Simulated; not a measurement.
H$_{4}$O$_{4}$P, charge +1, triplet, at a GFN2-xTB geometry of the parent state (a higher spin typed on purpose: for a closed-shell molecule this is an excited state); the program with HF/def2-SV(P).

The input:
Input:
```yaml
crystal:
  periodic: [false, false, false]
  atoms:
    - {symbol: O, position_ang: [0.35340302, 1.40601937, -0.68702545]}
    - {symbol: P, position_ang: [-0.14892471, 0.22206164, -0.05069727]}
    - {symbol: O, position_ang: [-0.43612894, 0.14285940, 1.46560672]}
    - {symbol: O, position_ang: [-1.14891758, -0.74359101, -0.70983484]}
    - {symbol: O, position_ang: [1.29229882, -0.97642049, -0.05329354]}
    - {symbol: H, position_ang: [-0.39084752, 0.98346028, 1.92529065]}
    - {symbol: H, position_ang: [-1.32370569, -0.58065029, -1.63908503]}
    - {symbol: H, position_ang: [2.17992160, -0.58838213, -0.15370842]}
    - {symbol: H, position_ang: [1.28325968, -1.77629082, 0.50433873]}
basis:
  gaussian:
    orbitals: def2-SV_P_.json
hamiltonian:
  xc: hf
total_charge: 1
magnetization: {spin_polarized: true, initial_magnetization: 2}
```
The basis file holds def2-SV(P) in the JSON format of the Basis Set Exchange.

Problem. Write the output that the program gives for this input, abridged.

Solution. 
```
Functional definition: HF
790 factors; integrals over basis functions are off by at most 8.1e-4 eV
mean field evaluation 1: about -17452.5554 eV, gradient 4.1e1 eV
mean field evaluation 2: about -17452.5605 eV, gradient 4.1e1 eV
mean field evaluation 4: about -17459.4121 eV, gradient 4.4e0 eV
mean field evaluation 8: about -17459.7937 eV, gradient 5.1e-1 eV
mean field evaluation 16: about -17459.8663 eV, gradient 3.3e-2 eV
mean field evaluation 32: about -17459.8496 eV, gradient 2.1e0 eV
mean field evaluation 64: about -17459.8673 eV, gradient 1.9e-2 eV
mean field evaluation 96: about -17459.8687 eV, gradient 2.1e-2 eV
mean field evaluation 128: about -17459.6503 eV, gradient 3.6e-1 eV
mean field evaluation 160: about -17459.9000 eV, gradient 6.4e-1 eV
mean field evaluation 192: about -17459.9196 eV, gradient 2.3e-1 eV
mean field evaluation 224: about -17459.7983 eV, gradient 1.4e0 eV
mean field evaluation 256: about -17459.8526 eV, gradient 4.3e-1 eV
mean field evaluation 288: about -17459.7166 eV, gradient 2.1e0 eV
mean field evaluation 320: about -17459.8474 eV, gradient 7.1e-2 eV
mean field evaluation 352: about -17459.6649 eV, gradient 7.9e-1 eV
mean field evaluation 384: about -17459.8445 eV, gradient 1.2e0 eV
mean field evaluation 416: about -17452.5946 eV, gradient 3.0e1 eV
mean field evaluation 448: about -17459.8719 eV, gradient 5.3e-2 eV
mean field evaluation 480: about -17459.8617 eV, gradient 9.1e-2 eV
mean field -17459.94132325 eV, -641.6410088561 hartree, gradient 4.5e-6 eV, S^2 2.007276; 5 other end points of the search recorded, 0 dependent functions left out
reference -17459.94132325 eV, -641.6410088561 hartree; 26, 24 occupied and 56, 58 virtual orbitals, 790 factors
Total energy: -17459.94132325 eV, -641.6410088561 hartree
```
